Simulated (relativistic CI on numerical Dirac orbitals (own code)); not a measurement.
Computed by Dirac-Coulomb-Breit CI, orbitals from a KLI potential per configuration, model QED, unscaled Slater integrals (own radial code, finite nucleus).

The strongest absorption lines from the ground level of an ion, among the configurations computed and to levels below about 320 eV (vacuum wavelength in Å, gf): 39.633 (18), 39.656 (24), 39.709 (32), 39.860 (1.9), 39.931 (1.7), 49.144 (3.6), 49.470 (2.7), 49.783 (2.1).

Which ion is it?
A. Nh XXXIX
B. Ts XLV
C. Ts XLI
D. Ts XLIII

D. Ts XLIII has 75 electrons and the ground level 4f14 5s2 5p6 5d7 4F_9/2; the strongest line goes to 4f14 5s2 5p6 5d6 5f 4G°_11/2. The pattern of lines fixes the number of electrons, and along that sequence the line energies rise steadily with the charge (about as its square where n changes within one kind of shell, about linearly where n is kept but much faster in heavy ions where fine structure, which grows about as Z⁴, sets the gap, and irregularly where shells cross), which fixes Z. Configurations outside the model, such as inner-shell arrays, can give stronger lines. At this charge energies of transitions that change n are usually good to better than 1 %, and those within a shell (Δn = 0) to a few per cent.

LS names give the leading component of a level, which can be under half, so a name can repeat, a term be missing and a line seem to break the LS rules.

The calculation behind this took 4.1 s (wall time) on one thread (processor not recorded).
